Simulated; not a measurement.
Results of a calculation; reference values are marked as such.
Species: Bk1.5+. Configuration: [Rn] 5f8 7s1.5 (fractional occupations, a model configuration).

Code: a radial shooting solver on a logarithmic mesh with Libxc functionals. Model: scalar-relativistic Kohn-Sham, LDA (Slater exchange, Perdew-Wang correlation), spin-unpolarised, spherical densities, point nucleus.

Energy parts (hartree):
total: -32061.2310
kinetic: 38714.2096
electron-nucleus: -82055.9387
Hartree: 11784.6144
exchange-correlation: -504.1163

Orbitals (lengths in bohr, moments of r in powers of bohr; <r^-3> diverges for s and p1/2):
orbital  occ.  eigenvalue (hartree)  <r^-3>
1s          2             -4861.639       -
2s          2             -928.3990       -
2p          6             -755.2507   59720
3s          2             -238.7707       -
3p          6             -191.3618   14790
3d         10             -153.7903    1561
4s          2             -63.09968       -
4p          6             -47.66293    4002
4d         10             -33.37859   388.9
4f         14             -18.64889   88.89
5s          2             -14.80620       -
5p          6              -9.89386    1013
5d         10              -5.07626   81.94
5f          8              -0.71461   9.434
6s          2              -2.57788       -
6p          6              -1.41015   160.7
7s        1.5              -0.51601       -

The highest occupied level is 7s at -14.041 eV. The density falls to 0.001 e/bohr^3 at r = 4.49 bohr. Summed over all electrons, <r^2> = 68.75 bohr^2, which gives a Langevin (diamagnetic) susceptibility term of -54.5 x 10^-6 cm^3/mol.

Timing: the run behind this needed 0.19 s of wall time on one thread (processor not recorded).
